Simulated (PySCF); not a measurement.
Structure from 2D NMR

Compound of formula C₄H₃F₅. Correlations simulated from computed shifts and couplings:

HSQC (one-bond C–H):
| δH | δC | $^{1}J$(C,H) (Hz) |
| --- | --- | --- |
| 6.36 | 134.8 | 171 |
| 6.18 | 135.7 | 175 |
| 6.12 | 134.8 | 173 |

COSY cross peaks (|J| ≥ 2 Hz):
| δH | δH | abs. J (Hz) | bonds |
| --- | --- | --- | --- |
| 6.36 | 6.18 | 18.8 | 3 |
| 6.18 | 6.12 | 12.3 | 3 |

HMBC (two and three bonds, |J| ≥ 2.5 Hz):
| δH | δC [abs. J in Hz] |
| --- | --- |
| 6.36 | 135.7 [3.8], 115.5 [6.9] |
| 6.18 | 115.5 [7.1] |
| 6.12 | 115.5 [12.3] |

Carbons without hydrogens: δ 124.7, 115.5.

PySCF calculation with B3LYP/pcJ-1 coupling constants (spin–dipole term only in couplings to heteroatoms), geometry from PBE0-D3(BJ)/def2-SVP and GIAO PBE0/pcSseg-1 shieldings; averaged over atoms made equivalent by symmetry, fast rotation or ring inversion, no relativistic terms, no solvent model, single conformer.

Chemical shifts δ = σref − σ; $^{1}$H (σref 31.27), $^{13}$C (σref 184.41) vs TMS, all at this level.

Exchangeable hydrogens are left out of these lists, and C,H couplings along chains are those of one rotamer, so weak HMBC peaks may be missing or extra.

Which molecule is this?

## Answers

SMILES FC(C=C)(F)C(F)(F)F.

Atom-mapped SMILES (the numbers label the heavy atoms): `[CH2:1]=[CH:2][C:3]([F:4])([F:5])[C:6]([F:7])([F:8])[F:9]`. Hydrogens are named by the atom that carries them. Ha(C1) is cis to C3; Hb(C1) is trans to C3.

δC 135.7 is C2, an alkene CH (δH 6.18). δC 134.8 is C1, a terminal =CH2 carbon (δH 6.12, 6.36). δC 124.7 is C6, a CF3 carbon. δC 115.5 is C3, an allylic fully substituted sp3 carbon bonded to 2 F. HMBC from δH 6.36 reaches the proton-free carbon C3. HMBC from δH 6.18 reaches the proton-free carbon C3. HMBC from δH 6.12 reaches the proton-free carbon C3. COSY links 6.36–6.18, 6.18–6.12.

The shifts were computed for this structure.

Common functionals overestimate the size of one-bond C–F couplings by tens of Hz; these are unscaled. Unscaled 3J(H,H) at this level run about 10 % above measured values. Shifts are as computed. Against solution values, carbons near 30 ppm lie about +2 ppm off and those near 130 ppm about +5 ppm. Of 1211 compounds with measured shifts, 218 miss one by over three times the rms of a fit or turn the order of signals round; such compounds aren't used in these exercises.

Wall time of the runs with 12 atoms in the input: PBE0/pcSseg-1 NMR shielding, 17 s; B3LYP/pcJ-1 indirect spin-spin coupling, 94 s. They ran on one thread (processor not recorded). This isn't a like-for-like benchmark.
